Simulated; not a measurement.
An input meant for (OMe)2Ti(OSiH2)2O (C₂H₁₀O₅Si₂Ti) (charge 0, singlet).

```yaml
crystal:
  periodic: [false, false, false]
  atoms:
    - {symbol: Ti, position_ang: [-0.140778, 0.210174, -0.300047]}
    - {symbol: O, position_ang: [1.528131, 0.543535, -0.801920]}
    - {symbol: C, position_ang: [2.922019, 0.499654, -0.831143]}
    - {symbol: O, position_ang: [-1.301997, 0.935662, -1.449847]}
    - {symbol: C, position_ang: [-1.476900, 1.683571, -2.616828]}
    - {symbol: O, position_ang: [-0.408751, -1.588130, -0.128189]}
    - {symbol: Si, position_ang: [-0.772402, -2.576415, 1.176146]}
    - {symbol: O, position_ang: [-0.894696, -1.627687, 2.555668]}
    - {symbol: Si, position_ang: [-0.796144, 0.023767, 2.843456]}
    - {symbol: O, position_ang: [-0.433148, 0.801168, 1.404132]}
    - {symbol: H, position_ang: [3.309653, 1.036318, -1.725850]}
    - {symbol: H, position_ang: [3.288599, -0.550892, -0.873709]}
    - {symbol: H, position_ang: [3.355288, 0.982208, 0.073910]}
    - {symbol: H, position_ang: [-2.046265, 2.616164, -2.402408]}
    - {symbol: H, position_ang: [-2.052619, 1.101636, -3.371623]}
    - {symbol: H, position_ang: [-0.501434, 1.971371, -3.073056]}
    - {symbol: H, position_ang: [0.328789, -3.575821, 1.377037]}
    - {symbol: H, position_ang: [-2.087201, -3.259358, 0.940668]}
    - {symbol: H, position_ang: [-2.118677, 0.505781, 3.362803]}
    - {symbol: H, position_ang: [0.298533, 0.267284, 3.840809]}
basis:
  gaussian: {orbitals: def2-TZVP, fitting: {mean_field: def2-universal-jkfit}, nuclear_model: gaussian}
total_charge: 5
magnetization: {spin_polarized: true, initial_magnetization: 1}
hamiltonian: {xc: {name: PBE0}, dispersion: d3bj}
scf: {omitted_lower_state_checks: [starts]}
output: {forces: true}
```

```sh
$ dft run in.yaml --threads 2 --pin off --events-out ev --progress --plain --max-ram 22528MiB --backend cuda --devices 0, --max-vram 18GiB
```

It prints (some lines left out):

```
Functional definition: PBE0
1235 factors; integrals over basis functions are off by at most 8.8e-1 eV
mean field evaluation 1: about -51117.2371 eV, gradient 1.6e2 eV
mean field evaluation 2: about -49118.4183 eV, gradient 4.8e2 eV
mean field evaluation 4: about -51167.4624 eV, gradient 1.1e2 eV
mean field evaluation 8: about -51184.6571 eV, gradient 8.8e1 eV
mean field evaluation 16: about -51242.5469 eV, gradient 1.3e0 eV
mean field -51242.56662447 eV, -1883.1295899902 hartree, gradient 4.8e-6 eV, S^2 2.654367; 0 other end points of the search recorded, 0 dependent functions left out
reference -51242.56667499 eV, -1883.1295918466 hartree; 54, 53 occupied and 342, 343 virtual orbitals, 1235 factors
Total energy: -51243.05600956 eV, -1883.1475745606 hartree
Atom 0 at    -0.140778     0.210174    -0.300047 Å, force    -0.263295    -3.048977     5.021286 eV/Å
Atom 1 at     1.528131     0.543535    -0.801920 Å, force     4.858763     0.267864    -0.490851 eV/Å
Atom 2 at     2.922019     0.499654    -0.831143 Å, force    -3.100064     0.786918    -2.224842 eV/Å
Atom 3 at    -1.301997     0.935662    -1.449847 Å, force    -2.142023     4.068448    -6.423314 eV/Å
Atom 4 at    -1.476900     1.683571    -2.616828 Å, force     0.760965    -2.635678     3.823123 eV/Å
Atom 5 at    -0.408751    -1.588130    -0.128189 Å, force     0.079380     1.329949     0.571635 eV/Å
Atom 6 at    -0.772402    -2.576415     1.176146 Å, force     0.134702     2.173348     0.968576 eV/Å
Atom 7 at    -0.894696    -1.627687     2.555668 Å, force     0.238781     0.763235    -1.331070 eV/Å
Atom 8 at    -0.796144     0.023767     2.843456 Å, force     0.136213    -1.664688    -1.477364 eV/Å
Atom 9 at    -0.433148     0.801168     1.404132 Å, force     0.188395    -1.142506    -1.108483 eV/Å
Atom 10 at     3.309653     1.036318    -1.725850 Å, force     0.045156     0.398221    -0.260995 eV/Å
Atom 11 at     3.288599    -0.550892    -0.873709 Å, force     0.545749    -0.998244     0.688067 eV/Å
Atom 12 at     3.355288     0.982208     0.073910 Å, force     0.747201     0.134654     1.363740 eV/Å
Atom 13 at    -2.046265     2.616164    -2.402408 Å, force    -1.134639     1.342889     0.143505 eV/Å
Atom 14 at    -2.052619     1.101636    -3.371623 Å, force    -1.148935    -0.642589    -1.056008 eV/Å
Atom 15 at    -0.501434     1.971371    -3.073056 Å, force     0.889769     0.356579    -0.447695 eV/Å
Atom 16 at     0.328789    -3.575821     1.377037 Å, force     0.833329    -1.351563     0.203233 eV/Å
Atom 17 at    -2.087201    -3.259358     0.940668 Å, force    -1.242333    -1.118039    -0.183741 eV/Å
Atom 18 at    -2.118677     0.505781     3.362803 Å, force    -1.225857     0.596040     0.925312 eV/Å
Atom 19 at     0.298533     0.267284     3.840809 Å, force     0.798744     0.384140     1.295885 eV/Å
Dipole moment:     0.457241     0.750886    -1.247247 e Å
Checks for a lower state left out: starts
```

Q: What is wrong with this run?

A: The charge is far from what the species holds (5 typed, 0 meant). The run converged. The result belongs to that input, not to the species as meant. The charge 5 doublet is spin-contaminated (final ⟨S²⟩ up to 2.65, 0.75 for a pure state).

Cost: the calculation behind this (20 atoms in its input) took 8.5 s on one NVIDIA H100 GPU, with 2 threads of AMD EPYC 7R13. The host and GPU were shared with other jobs. The program was a development build.
